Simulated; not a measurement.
Consider the isomerisation: `C[Si](N)F`• → `C[N][SiH2]F`•.

Calculated with an electronic-structure code (gas phase, PBE0-D4/def2-TZVP geometries, no zero-point term in ΔE). CCSD(T)/CBS adds triple-zeta CCSD(T) − MP2 to the extrapolated MP2 energy (def2 sets, frozen cores). Functionals use def2-TZVPP. No spin–orbit coupling; open shells (•) take unrestricted orbitals. One conformer a species, not always the lowest.

```
       species  LC-ωPBE energy (Eh)
  `C[Si](N)F`•           -485.15863
`C[N][SiH2]F`•           -485.10141
```

Task: Work out ΔE.

Result: ΔE = (-485.10141) − (-485.15863) = 0.05722 Eh = +150.2 kJ/mol. CCSD(T)/CBS gives +148.4 kJ/mol.

Largest T1 diagnostic among the species: 0.015.

From BLYP to BHLYP (50 % exact exchange), in def2-TZVPP and without D4, ΔE moves by −9.6 kJ/mol. In def2-TZVPP, CCSD(T) changes the Hartree–Fock value by +45.7 kJ/mol (the triples alone add +5.0 kJ/mol) and MP2 changes it by +72.4 kJ/mol.

Wall-clock times of runs on species here (9 atoms): PBE0-D4/def2-TZVPP single point (2 runs), 3 to 4 s each; CCSD(T)/def2-TZVPP single point (2 runs), 2.9 to 3.1 min each. They ran on 4 threads of Arm Neoverse V2. The hosts were shared, so the times are rough. The program was a development build.
